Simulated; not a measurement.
Cd45+, 3 electrons, occupied as [He] 2p1 (not the ground configuration). Method: scalar-relativistic Kohn-Sham, LDA (Slater exchange, Perdew-Wang correlation), spin-unpolarised, spherical densities, point nucleus; without spin polarisation the odd electron is poorly described; computed with a radial shooting solver on a logarithmic mesh with Libxc functionals.

Normalised radial functions P(r) = r R(r), r in bohr:

| r | 1s | 2p |
|---|---|---|
| 0.001663 | 1.2031 | 0.0120 |
| 0.002015 | 1.4160 | 0.0168 |
| 0.002422 | 1.6499 | 0.0233 |
| 0.002911 | 1.9147 | 0.0324 |
| 0.003528 | 2.2253 | 0.0455 |
| 0.00424 | 2.5551 | 0.0630 |
| 0.005097 | 2.9136 | 0.0871 |
| 0.006176 | 3.3120 | 0.1219 |
| 0.007423 | 3.7069 | 0.1676 |
| 0.008923 | 4.0991 | 0.2295 |
| 0.01081 | 4.4831 | 0.3165 |
| 0.013 | 4.7984 | 0.4275 |
| 0.01562 | 5.0294 | 0.5721 |
| 0.01893 | 5.1419 | 0.7659 |
| 0.02275 | 5.0915 | 0.9983 |
| 0.02735 | 4.8606 | 1.2790 |
| 0.03314 | 4.4185 | 1.6197 |
| 0.03983 | 3.8203 | 1.9788 |
| 0.04788 | 3.0990 | 2.3441 |
| 0.05801 | 2.2955 | 2.6885 |
| 0.06973 | 1.5666 | 2.9284 |
| 0.08382 | 0.9567 | 3.0213 |
| 0.1016 | 0.4957 | 2.9111 |
| 0.1221 | 0.2238 | 2.5915 |
| 0.1467 | 0.0832 | 2.0973 |
| 0.1778 | 0.0231 | 1.4878 |
| 0.2137 | 0.0051 | 0.9293 |
| 0.2569 | 0.0008 | 0.4911 |
| 0.3113 | 0.0001 | 0.2037 |
| 0.3741 | 0.0000 | 0.0684 |

1s: eigenvalue -30860 eV, 0 radial nodes, <r> = 0.0303 bohr, 90 % of the charge inside 0.0543 bohr. 2p: eigenvalue -7238.7 eV, 0 radial nodes, <r> = 0.106 bohr, 90 % of the charge inside 0.170 bohr.

The run behind this took 0.03 s on one thread (processor not recorded).
